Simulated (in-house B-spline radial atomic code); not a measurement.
The outermost shell (largest non-relativistic mean radius) with and without relativity; Dirac values are averaged over j. Computed with a radial B-spline atomic code at the basis-set limit: non-relativistic Hartree-Fock and Dirac-Hartree-Fock, averages of the configuration (point nuclei without relativity, finite nuclei with it).

For ions that NIST doesn't list, the configuration is carried over from the isoelectronic series.

```json
{"ion": "Si4+", "configuration": "[He] 2s2 2p6", "outermost shell": "2s", "radius non-relativistic (bohr)": "0.56149", "radius Dirac (bohr)": "0.55962", "radius change (%)": "-0.33221", "level non-relativistic (eV)": "-219.723", "level Dirac (eV)": "-220.52", "spin-orbit splitting (eV)": "-"}
{"ion": "Ti4+", "configuration": "[Ne] 3s2 3p6", "outermost shell": "3p", "radius non-relativistic (bohr)": "1.0334", "radius Dirac (bohr)": "1.0316", "radius change (%)": "-0.17586", "level non-relativistic (eV)": "-99.343", "level Dirac (eV)": "-99.421", "spin-orbit splitting (eV)": "0.77194"}
{"ion": "Rh4+", "configuration": "[Kr] 4d5", "outermost shell": "4d", "radius non-relativistic (bohr)": "1.2962", "radius Dirac (bohr)": "1.3052", "radius change (%)": "0.69613", "level non-relativistic (eV)": "-62.916", "level Dirac (eV)": "-62.191", "spin-orbit splitting (eV)": "0.52466"}
{"ion": "Cs4+", "configuration": "[Kr] 4d10 5s2 5p3", "outermost shell": "5p", "radius non-relativistic (bohr)": "1.893", "radius Dirac (bohr)": "1.8696", "radius change (%)": "-1.2398", "level non-relativistic (eV)": "-55.748", "level Dirac (eV)": "-56.232", "spin-orbit splitting (eV)": "2.166"}
{"ion": "Yb4+", "configuration": "[Xe] 4f12", "outermost shell": "5p", "radius non-relativistic (bohr)": "1.3944", "radius Dirac (bohr)": "1.3498", "radius change (%)": "-3.1958", "level non-relativistic (eV)": "-78.674", "level Dirac (eV)": "-81.235", "spin-orbit splitting (eV)": "7.6182"}
{"ion": "Pt4+", "configuration": "[Xe] 4f14 5d6", "outermost shell": "5d", "radius non-relativistic (bohr)": "1.4077", "radius Dirac (bohr)": "1.4244", "radius change (%)": "1.1836", "level non-relativistic (eV)": "-61.156", "level Dirac (eV)": "-59.577", "spin-orbit splitting (eV)": "1.7406"}
{"ion": "Hs4+", "configuration": "[Rn] 5f14 6d4", "outermost shell": "6d", "radius non-relativistic (bohr)": "1.7175", "radius Dirac (bohr)": "1.7584", "radius change (%)": "2.384", "level non-relativistic (eV)": "-51.950", "level Dirac (eV)": "-49.452", "spin-orbit splitting (eV)": "2.2692"}
{"ion": "Og4+", "configuration": "[Rn] 5f14 6d10 7s2 7p2", "outermost shell": "7p", "radius non-relativistic (bohr)": "2.4347", "radius Dirac (bohr)": "2.2462", "radius change (%)": "-7.7418", "level non-relativistic (eV)": "-43.763", "level Dirac (eV)": "-47.431", "spin-orbit splitting (eV)": "14.022"}
```

Cost: 16 timed runs behind this needed 0.02 to 2.2 s of wall time each (median 0.36 s), on one thread (processor not recorded).
